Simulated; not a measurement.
The numbers below are computed, except where a source is named.
Isoelectronic series with 17 electrons, all held in the configuration [Ne] 3s2 3p5, which need not be the ground one along the series. Level of theory: scalar-relativistic Kohn-Sham, PBE, spin-polarised, spherical densities, point nucleus; open shells are filled with parallel spins first (spin-orbit coupling, left out, can overturn this in heavy ions) (a radial shooting solver on a logarithmic mesh with Libxc functionals). Total energies (hartree) and orbital eigenvalues (eV):

| ion | E (hartree) | 3p down | 3p up | 3s down |
|---|---|---|---|---|
| Cl | -461.44137 | -8.1193 | -8.9964 | -20.1661 |
| Mn8+ | -1136.69171 | -208.8497 | -211.0012 | -241.8918 |
| As16+ | -2129.87453 | -611.0038 | -614.3514 | -668.5229 |
| Nb24+ | -3450.16542 | -1212.727 | -1217.265 | -1301.494 |
| In32+ | -5110.77604 | -2017.111 | -2022.847 | -2148.869 |
| La40+ | -7129.3477 | -3028.949 | -3035.898 | -3222.555 |
| Tb48+ | -9528.9984 | -4254.432 | -4262.613 | -4538.825 |
| Ta56+ | -12339.9952 | -5701.148 | -5710.584 | -6119.618 |
| Tl64+ | -15602.4221 | -7378.171 | -7388.894 | -7994.711 |
| Ac72+ | -19370.6251 | -9296.197 | -9308.245 | -10205.37 |
| Bk80+ | -23721.1145 | -11467.70 | -11481.12 | -12810.86 |
| Db88+ | -28767.9506 | -13907.07 | -13921.92 | -15900.95 |

Time and hardware: 12 timed runs behind this needed 0.08 to 0.11 s of wall time each (median 0.095 s), on one thread (processor not recorded).
